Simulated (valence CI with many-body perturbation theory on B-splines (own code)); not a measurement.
The numbers below are computed, except where a source is named.
**Ds⁶⁹⁺: what the settings do**

Level of theory: relativistic CI+MBPT: five valence electrons over a frozen Dirac-Fock core [Kr], a basis of 6 s, 6 p, 5 d, 5 f, 1 g functions for each j, with the one-electron correlation potential Σ1 (screened to all orders), the two-electron term Σ2, the three-electron term Σ3, Breit, model QED; selected single and double excitations, second order for the rest, scaled by the run's own slope (own B-spline code, finite nucleus).

No measured spectrum was set against this ion. As an estimate, large intervals hold to a few tenths of a per cent, small ones and those within an open d or f shell to about a per cent. The list stops below the first excitations out of the core. Only levels of the ground parity were solved; by the run's estimate the other parity begins above the list, which can be wrong where configurations are misplaced.

The reference run has the lowest level (4d3/2^4 4d5/2) J=5/2 and an ionisation energy of 5058.17 eV. Its largest variational space holds 9999 state functions.

Levels are named by their leading jj configuration (3d3/2^4 stands for four electrons in 3d with j = 3/2), which in mixed levels can hold well under half, so a name can repeat and another be missing. Letters in brackets count levels of one name in rising energy.

Changed runs:
A. logarithmic knot step 0.27 → 0.33
B. factor on the speed of light 1 → 100; QED terms on → off
C. shift of the energy in Σ1 (hartree) 0 → -45.633
D. logarithmic knot step 0.27 → 0.8 (bad on purpose)

Excitation energies of the reference run in cm⁻¹, and shifts in cm⁻¹:

| Level | Reference | A | C | D |
| --- | --- | --- | --- | --- |
| (4d3/2^3 4d5/2^2) J=5/2 [a] | 1080280 | -2.7 | -36431 | +616 |
| (4d3/2^3 4d5/2^2) J=7/2 [a] | 1140690 | -2.3 | -36342 | +620 |
| (4d3/2^3 4d5/2^2) J=3/2 [a] | 1151940 | -2.3 | -36349 | +624 |
| (4d3/2^3 4d5/2^2) J=11/2 | 1152010 | -2.0 | -36355 | +622 |
| (4d3/2^3 4d5/2^2) J=9/2 | 1182020 | -2.2 | -36399 | +623 |
| (4d3/2^3 4d5/2^2) J=5/2 [b] | 1204870 | -2.3 | -36428 | +626 |
| (4d3/2^3 4d5/2^2) J=7/2 [b] | 1225490 | -2.0 | -36375 | +628 |
| (4d3/2^3 4d5/2^2) J=1/2 | 1234520 | -2.3 | -36625 | +631 |
| (4d3/2^3 4d5/2^2) J=3/2 [b] | 1334020 | -1.3 | -36552 | +649 |
| Ionisation energy (eV) | 5058.17 | -0.0034 | +1.51 | +0.10 |

Run B ends with another lowest level, (4d3/2^2 4d5/2^3) J=5/2, and an ionisation energy of 5077.25 eV.

Time and hardware: 5 timed runs behind this needed 23 to 35 s of wall time each (median 31 s), on one thread of Intel Xeon 6975P-C (Granite Rapids). The hosts were shared with other jobs.
